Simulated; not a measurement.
The gradient vanishes at this geometry of disiloxane (point group Cs).

```xyz
9

Si     1.5396     0.0440     0.3198
O     -0.0149     0.4747     0.0612
Si    -1.5421     0.0288    -0.3105
H      2.0911    -0.6443    -0.8768
H      2.3226     1.2740     0.5891
H      1.6338    -0.8707     1.4876
H     -1.6313    -1.4482    -0.4625
H     -1.9449     0.6766    -1.5837
H     -2.4539     0.4653     0.7760
```
Charge 0, spin multiplicity 1.

Question: Minimum or saddle, according to PBE0/def2-TZVP, restricted?

Answer: First-order saddle, 52i cm⁻¹. Harmonic wavenumbers (cm⁻¹): 52i, 9, 83, 598, 714, 718, 737, 752, 953, 954, 955, 956, 959, 1013, 1139, 2217, 2224, 2227, 2237, 2238, 2246. The lowest imaginary mode moves mainly H8, H9, H7, H4, H6. Stepping along it and relaxing lowers the energy by 0.15 kcal/mol: the bonds are kept (that point against this one: another conformation, H–Si–O–Si torsions 36/41/80/85/156/161° against 3/58/62/118/123/178°), and the point group is then C1 (very flat minimum (lowest mode 17 cm⁻¹; its symmetry is not resolved)).
